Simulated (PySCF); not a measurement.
# Simulated absorption spectrum

C5H8FN2 (charge +1).
SMILES: `CCn1c[nH+]cc1F`

Method used: TDDFT PBE0/def2-SVPD, vertical, gas phase, core orbitals frozen in the response (PySCF 2.14.0, density-fitted response routines). Geometry: GFN2-xTB, one conformer, isolated ion. Torsions of this conformer, `[CH3:1][CH2:2][n:3]1[cH:4][nH+:5][cH:6][c:7]1[F:8]`: C1–C2–N3–C4 -90°.

Each state is given a Gaussian of 0.25 eV full width at half maximum, with ε(max) = 2.175×10⁸ f / Δν̃ (Δν̃ the width in cm⁻¹). The width is an assumption, not a result. The curve ends short of the highest state used, and states not computed would add to its high-energy end.

(E (eV), ε (L mol⁻¹ cm⁻¹)): (5.72, 25), (5.76, 88), (5.80, 271), (5.85, 900), (5.89, 2004), (5.93, 3871), (5.97, 6488), (6.01, 9434), (6.05, 11903), (6.10, 13036), (6.14, 11950), (6.18, 9505), (6.22, 6560), (6.26, 3928), (6.30, 2041), (6.35, 737), (6.39, 278), (6.43, 91), (6.47, 26), (6.51, 6), (6.56, 1), (6.60, 0), (6.64, 0), (6.68, 0), (6.72, 0), (6.76, 0), (6.81, 0), (6.85, 0), (6.89, 0), (6.93, 1), (6.97, 2), (7.01, 8), (7.06, 30), (7.10, 75), (7.14, 166), (7.18, 318), (7.22, 527), (7.26, 759), (7.31, 981), (7.35, 1028), (7.39, 935), (7.43, 741), (7.47, 519), (7.52, 307)

Task: Where are the band maxima, and which computed states make them?

Result: 203 nm (6.10 eV), ε about 13000, made up of S1 (100%); 169 nm (7.34 eV), ε about 1000, made up of S2 (46%) and S3 (53%) (ε in L mol⁻¹ cm⁻¹; maxima over ε = 5, shares over 10%). The states used: S1 6.10 eV (f 0.121); S2 7.34 eV (f 0.0044); S3 7.35 eV (f 0.0051); S4 7.74 eV (f 0.0032); S5 7.79 eV (f 0.0032); S6 8.12 eV (f 0.446).

Task: On this curve, what absorbance would a 10⁻⁴ mol/L sample give at 193 nm over a 1 cm path?

Result: 193 nm is 6.424 eV, where ε is about 110 L mol⁻¹ cm⁻¹, so A = ε c l ≈ 0.011 (Beer–Lambert, with the gas-phase spectrum and the assumed width).

Task: Coming from long wavelengths, where does ε first pass 100 L mol⁻¹ cm⁻¹?

Result: At about 215 nm (5.76 eV), 0.33 eV below S1.

Task: What would ε be at 6.10 eV, the highest of these maxima, with half the width (0.125 eV)?

Result: About 26000 L mol⁻¹ cm⁻¹ against 13000, a factor of about 1.99; a lone state at its own centre would give exactly 2.

Timing: a run of the TDDFT PBE0/def2-SVPD calculation behind this (16 atoms in its input) took 1.8 min on one thread of Intel Xeon at 2.5 GHz, with a peak memory of 0.88 GiB. The host was shared, so the time is rough.
